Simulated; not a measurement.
Question: These are the eigenvalues of the occupied orbitals of an atom or ion with whole-number occupations (eV). Method: scalar-relativistic Kohn-Sham, Slater X-alpha with alpha = 0.735, spin-polarised, spherical densities, finite nucleus; Fermi nuclear charge, rms radius of each element as measured or else 0.836 A^(1/3) + 0.57 fm; computed with a radial shooting solver on a logarithmic mesh with Libxc functionals.

| orbital | eigenvalue |
|---|---|
| 1s up | -107044.9 |
| 1s down | -107044.8 |
| 2s up | -19809.20 |
| 2s down | -19809.18 |
| 2p up | -16661.99 |
| 2p down | -16661.95 |
| 3s up | -4970.837 |
| 3s down | -4970.808 |
| 3p up | -4088.631 |
| 3p down | -4088.599 |
| 3d up | -3280.320 |
| 3d down | -3280.291 |
| 4s up | -1262.842 |
| 4s down | -1262.796 |
| 4p up | -973.8173 |
| 4p down | -973.7674 |
| 4d up | -668.6593 |
| 4d down | -668.6051 |
| 4f up | -340.0206 |
| 4f down | -339.9641 |
| 5s up | -299.2454 |
| 5s down | -299.1217 |
| 5p up | -211.4670 |
| 5p down | -211.3236 |
| 5d up | -115.9841 |
| 5d down | -115.7361 |
| 6s up | -74.8041 |
| 6s down | -73.9133 |
| 6p up | -52.9505 |
| 6p down | -51.9536 |

Which element is it, and in what charge state? The configuration may be excited. Open shells, if any, are filled with parallel spins first.

Answer: Z = 89, actinium, charge +4: Ac4+ in [Hg] 6p5. The list shows which subshells hold electrons but not how many an open one holds; the 1s level, -3933.8 hartree, gives Z - s = 88.7 by -(Z - s)^2/2, which with screening and relativity narrows Z to a few neighbours, and the depths of the outer levels then fix element, charge and occupations together.

The calculation behind this took 0.21 s of wall time on one thread (processor not recorded).
